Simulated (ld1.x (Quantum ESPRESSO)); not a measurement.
# Pseudopotential generation for Ta: TM, PBE, scalar-relativistic.

Input for ld1.x (Quantum ESPRESSO) 7.5:

```
&input
   title='Ta', zed=73., rel=1, dft='PBE', iswitch=3,
   config='[Xe] 4f14 5d3 6s2 6p0',
   nld=4, rlderiv=2.60, eminld=-7.0, emaxld=5.0, deld=0.02
 /
 &inputp
   pseudotype=2, tm=.true., lloc=0,
   nlcc=.true., rcore=0.30,
   file_pseudopw='Ta.UPF', file_wfcaegen='ae.wfc', file_wfcncgen='nc.wfc', file_beta='beta', file_chi='chi'
 /
4
5P  2  1   6.00   0.00  1.90  1.90  0.0
5D  3  2   3.00   0.00  2.40  2.40  0.0
4F  4  3  14.00   0.00  0.50  0.50  0.0
5S  1  0   2.00   0.00  1.20  1.20  0.0
 &test
   configts(1)='4f14 5s2 5p6 5d3 6s2 6p0'
 /
```

Command:

```bash
ld1.x < Ta.in > Ta.out
```

The program printed (shortened: banner, matrices, multipoles, cross overlaps and the repeated all-electron block are left out):

```
[... start of the log left out ...]
     s(5P/5P) =  1.000000  <r> =   1.2940  <r2> =    1.9028  r(max) =   1.1298
     s(4D/4D) =  1.000000  <r> =   0.5231  <r2> =    0.3173  r(max) =   0.4593
     s(4F/4F) =  1.000000  <r> =   0.6395  <r2> =    0.5210  r(max) =   0.4424
     s(5D/5D) =  1.000000  <r> =   2.2575  <r2> =    6.3202  r(max) =   1.5833
     s(6S/6S) =  1.000000  <r> =   3.2994  <r2> =   12.4368  r(max) =   2.7789
     s(6P/6P) =  1.000000  <r> =   4.9596  <r2> =   28.8401  r(max) =   3.8944

     ------------------------ End of All-electron run ------------------------

     --------------------- Generating NC pseudopotential ---------------------

      Generating local pot.: lloc=0, matching radius rcloc =   1.2000

      Computing core charge for nlcc:

       r > 0.30 : true rho core
       r < 0.30 : rho core = a sin(br)/r    a= 183.23  b=   7.44

      Integrated core pseudo-charge :  26.98

      Wfc   5P  rcut= 1.886  Using Troullier-Martins method

      Wfc   5D  rcut= 2.422  Using Troullier-Martins method

      Wfc   4F  rcut= 0.501  Using Troullier-Martins method

     ------------------- End of pseudopotential generation -------------------

     Computing logarithmic derivative in   2.59428

 %%%%%%%%%%%%%%%%%%%%%%%%%%%%%%%%%%%%%%%%%%%%%%%%%%%%%%%%%%%%%%%%%%%%%%%%%%%%%%
     Error in routine run_pseudo (1):
     Errors in PS-KS equation
 %%%%%%%%%%%%%%%%%%%%%%%%%%%%%%%%%%%%%%%%%%%%%%%%%%%%%%%%%%%%%%%%%%%%%%%%%%%%%%

     stopping ...
```

The run stopped because the pseudo-atom solver did not find the valence states with the expected number of nodes, which is the usual sign of a ghost state.

The run took about 0.64 s on one core of a shared server CPU.
